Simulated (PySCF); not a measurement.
One of the candidates below gave these computed data.

All candidates are C5H14GaN.

| technique | computed result |
| --- | --- |
| 13C NMR | chemical shifts (computed TMS as zero) by class: 138.5 (1 C), 132.6 (1 C), 63.0 (1 C), 44.0 (2 C) ppm [GIAO B3LYP/pcSseg-1] |
| Polarisability | 103.8 au [CAM-B3LYP/def2-SVPD] |
| NMR, other nuclei | isotropic shieldings of nuclei other than C and H, by class: 208 (1 N), 1429 (1 Ga) ppm [GIAO B3LYP/pcSseg-1] |
| Triplet | lowest triplet excitation (Tamm–Dancoff): 4.33 eV [TDA CAM-B3LYP/def2-SVPD] |
| 1H NMR | chemical shifts (computed TMS as zero) by class: 6.01 (1 H), 5.61 (1 H), 5.55 (1 H), 4.26 (3 H), 3.37 (2 H), 2.37 (6 H) ppm [GIAO B3LYP/pcSseg-1] |
| UV, strongest line | among the 10 lowest singlet transitions: S6 at 7.41 eV (167 nm, f = 0.475) [TDDFT CAM-B3LYP/def2-SVPD] |
| UV, first state | lowest singlet excitation: 6.76 eV (184 nm, f = 0.007) [TDDFT CAM-B3LYP/def2-SVPD] |
| XPS | C1s 290.8, C1s 291.0, C1s 291.8 (×2), C1s 291.9, N1s 406.0 eV [ΔSCF SCAN, pcX-2 on the ionised atom, pcseg-1 elsewhere, spin-free X2C] |
| Rotational structure | rotational constants A, B, C: 3.334, 0.867, 0.826 GHz [PBE0-D3(BJ)/def2-SVP] |

Electronic properties: PySCF, gas phase, density fitting. Levels stand in brackets. Isolated species at its PBE0-D3(BJ)/def2-SVP geometry (one conformer only). The calculation (core ionisation apart) is non-relativistic and has no spin–orbit coupling, an omission that weighs most on gallium. Each NMR value is the plain mean over a class of atoms that symmetry, rotation or inversion makes alike.

Question: Which candidate is it?
A. `C=CC[N+](C)(C)[GaH3-]`
B. `CC/C=[C](\C)[GaH2-][NH3+]`
C. `CC[C@@H]1C[C@H]1[GaH2-][NH3+]`
D. `C[N+]1(C)CC[CH2][GaH2-]1`

Answer: A. It is `C=CC[N+](C)(C)[GaH3-]`. Numbering: `[CH2:1]=[CH:2][CH2:3][N+:4]([CH3:5])([CH3:6])[GaH3-:7]`. 5 carbons fall into 4 classes; from least to most shielded: alkene CH carbon [C2] (138.5 ppm), terminal =CH2 carbon [C1] (132.6 ppm), sp3 carbon bound to nitrogen [C3] (63.0 ppm), N-methyl carbon [C5/C6] (44.0 ppm, 2 C). Hydrogen classes from least to most shielded: 1 H on an alkene CH carbon, C2 (6.01 ppm), 1 H on a terminal =CH2 carbon, C1 (5.61 ppm), 1 H on a terminal =CH2 carbon, C1 (5.55 ppm), 3 H on a gallium bonded to N and 3 H, Ga7 (4.26 ppm), 2 H on an sp3 carbon bound to nitrogen, C3 (3.37 ppm), 6 H on 2 N-methyl carbons, C5/C6 (2.37 ppm, a mean of values up to 0.5 ppm apart in this geometry). The other shieldings belong to: 208 ppm, nitrogen bonded to 3 C and Ga [N4]; 1429 ppm, gallium bonded to N and 3 H [Ga7]. The core levels belong to: C1s 290.8 eV, terminal =CH2 carbon [C1]; C1s 291.0 eV, alkene CH carbon [C2]; C1s 291.8 eV, N-methyl carbon [C5/C6]; C1s 291.9 eV, sp3 carbon bound to nitrogen [C3]; N1s 406.0 eV, nitrogen bonded to 3 C and Ga [N4]. One atom of each topological class was ionised and stands for its class. No core level of Ga was computed. The optimised geometry has point group C1 and is an asymmetric top. NMR values of atoms bound to Ga lack the spin–orbit term that these neighbours bring.

The others, at the same levels:
- `CC/C=[C](\C)[GaH2-][NH3+]` fails: it has 5 carbon classes against 4; its computed 13C shifts are 159.2 (1 C), 156.0 (1 C), 25.8 (1 C), 20.4 (1 C), 15.8 (1 C) ppm, core binding energies are C1s 288.8, C1s 289.2, C1s 290.1, C1s 290.1, C1s 290.3, N1s 407.0 eV and 1H shifts are 5.98 (1 H), 4.35 (2 H), 1.97 (2 H), 1.89 (3 H), 1.43 (3 H), 1.12 (3 H) ppm.
- `CC[C@@H]1C[C@H]1[GaH2-][NH3+]` fails: it has 5 carbon classes against 4; its computed 13C shifts are 33.7 (1 C), 20.0 (1 C), 18.1 (1 C), 12.2 (1 C), 5.9 (1 C) ppm, core binding energies are C1s 289.1, C1s 289.8, C1s 290.0, C1s 290.4, C1s 290.6, N1s 407.0 eV and 1H shifts are 4.48 (1 H), 3.71 (1 H), 2.16 (1 H), 1.57 (3 H), 0.91 (3 H), 0.59 (1 H), 0.40 (1 H), 0.27 (1 H), 0.11 (1 H), -0.93 (1 H) ppm.
- `C[N+]1(C)CC[CH2][GaH2-]1` fails: its computed lowest singlet excitation is 6.38 eV (194 nm, f = 0.022) (against 6.76 eV), lowest triplet excitation (Tamm–Dancoff) is 6.03 eV (against 4.33 eV) and strongest line among the 10 lowest singlet transitions is S4 at 7.15 eV (173 nm, f = 0.104) (against S6 at 7.41 eV).

Each candidate is one conformer, not necessarily the lowest. The conformers computed, where there is a choice (atom-mapped SMILES and torsion angles):
- `[CH2:1]=[CH:2][CH2:3][N+:4]([CH3:5])([CH3:6])[GaH3-:7]`: C1–C2–C3–N4 113°, C2–C3–N4–C5 -63°
- `[CH3:1][CH2:2]/[CH:3]=[C:4](\[CH3:5])[GaH2-:6][NH3+:7]`: C1–C2–C3–C4 -174°, C3–C4–Ga6–N7 100°
- `[CH3:1][CH2:2][C@@H:3]1[CH2:4][C@H:5]1[GaH2-:6][NH3+:7]`: C1–C2–C3–C4 152°, C4–C5–Ga6–N7 132°

The conformers of `C[N+]1(C)CC[CH2][GaH2-]1` aren't listed.

Cost: 9 timed runs behind this (inputs of 21 atoms) took 94 s to 24 min of wall time each (median 6.9 min), on one thread of AMD EPYC or Intel Xeon at 2.5 GHz (where recorded). Of these: B3LYP/pcSseg-1 NMR shielding (3 runs), 94 s to 2 min each; PBE0-D3(BJ)/def2-SVP geometry optimisation, 8.5 min; TDDFT CAM-B3LYP/def2-SVPD (2 runs), 14 to 24 min each. This isn't a like-for-like benchmark. Some hosts were shared, so the times are rough.
